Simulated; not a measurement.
Reactions of `Clc1ccc2ccccc2c1`.

Computed with an electronic-structure code on PBE0-D4/def2-TZVP structures; ΔE is electronic, products minus reactants. CCSD(T)/CBS adds triple-zeta CCSD(T) − MP2 to the extrapolated MP2 energy (def2 sets, frozen cores). This one scheme is used for every species, atoms too. No spin–orbit coupling; open shells (•) take unrestricted orbitals. Spin–orbit coupling would lower the free atoms: a little for C, Cl. def2 core potentials past Kr. For I outer-core shells are correlated without core-valence functions, so the limit isn't a true one: a few kJ/mol of doubt a bond, and 10 to 20 or more in all where bonds break to atoms. One conformer a species, not always the lowest.

Q: Order these by ΔE at CCSD(T)/CBS, lowest first. (Best estimate.)
A. `Clc1ccc2ccccc2c1` + HI → `Ic1ccc2ccccc2c1` + HCl
B. `Clc1ccc2ccccc2c1` → 10 C• + Cl• + 7 H•
C. `Clc1ccc2ccccc2c1` + H₂O → `Oc1ccc2ccccc2c1` + HCl
D. `Clc1ccc2ccccc2c1` → `Clc1cccc2ccccc12`

A: A (-17.7 kJ/mol), D (+0.3 kJ/mol), C (+11.0 kJ/mol), B (+8933.5 kJ/mol).

Largest T1 diagnostic: 0.011, for `Oc1ccc2ccccc2c1`.

Wall-clock times of runs on species here: PBE0-D4/def2-TZVP relaxation (7 runs), 0.65 to 75 s each. They ran on 2 to 4 threads of AMD EPYC 7R13 (where recorded), plus one NVIDIA H100 GPU for 4 of the runs. Some shared hosts and GPUs; development build.
